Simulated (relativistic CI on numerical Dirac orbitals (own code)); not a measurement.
## Sensitivity of the levels of Og2+ to α and to the nuclear radius

Computed by Dirac-Coulomb-Breit CI, KLI orbitals optimised for each configuration, valence Slater integrals scaled by 0.85, P86 correlation energy added to each configuration, derivatives by finite differences, QED left out (own radial code, finite nucleus).

Configurations in the expansion (outside the closed core [Rn] 5f14 6d10): 7s²7p⁴, 7s²7p³7d, 7s²7p³8s, 7s7p⁵, 7s²7p³7f, 7s²7p²7d², 7s²7p²6f², 7s²7p³8p. Levels of other configurations are missing.

With x = (α/α₀)² − 1 an excitation energy changes as ω = ω₀ + qx; K = 2q/ω₀ is the relative enhancement. Terms are leading LS components, so labels can repeat. The field-shift factor is F = δν/δ⟨r²⟩ for the transition from the lowest level.

Lowest level 7s²7p⁴ ³P2.

```csv
Level,ω₀ (cm⁻¹),q (cm⁻¹),F (GHz/fm²)
7s²7p⁴ ¹S0,9662.4,309.2,7.97
7s²7p³8s ³P°2,70482.0,-79670,851
7s²7p³8s ¹P°1,73708.5,-71040,751
7s²7p³7d ³D°2,89056.6,-17770,237
7s²7p³7d ³F°3,91510.3,-16950,235
7s²7p⁴ ³P1,91897.9,210600,-662
7s²7p³7d ³F°4,92327.5,-20100,261
7s²7p³7d ³P°0,92820.8,-16020,230
7s²7p³7d ³P°1,92974.9,-15310,221
7s²7p³7d ³P°2,96164.8,-17570,232
7s²7p⁴ ¹D2,96753.2,125700,-472
7s²7p³8p ³P1,97522.4,-56960,391
7s²7p³8p ³D2,98600.4,25790,212
7s²7p³7d ³D°3,104069.8,-23080,266
7s²7p³7d ³D°1,107928.1,-21300,244
7s²7p³8p ³D3,113434.8,-33370,301
7s²7p³8p ³P1,113712.0,-32510,298
7s²7p³8p ³P2,115364.7,-32890,298
7s²7p³8p ³P0,119444.6,-32020,294
7s²7p³7f ³F3,150618.0,-27410,296
7s²7p³7f ³F4,151302.7,-27060,295
7s²7p³7f ³F2,151552.4,-25970,290
7s²7p³7f ³G5,152097.5,-27370,298
```

For a near-neutral ion this model can misplace configurations by up to about 10,000 cm⁻¹ (more where the count of f electrons changes) and terms by 10 to 25 % of their spread. Rates follow the energies as ν³ (E1, M1) or ν⁵ (E2), so they and the lifetimes can be off by large factors. The fine structure of a lone outer electron comes out too small, for d and f at times inverted, and misplaced configurations move strength between like terms.

(1) Which transition from the lowest level has the largest |K|?

Results:

(1) 7s²7p⁴ ³P1 at 91897.9 cm⁻¹, K = 4.58.
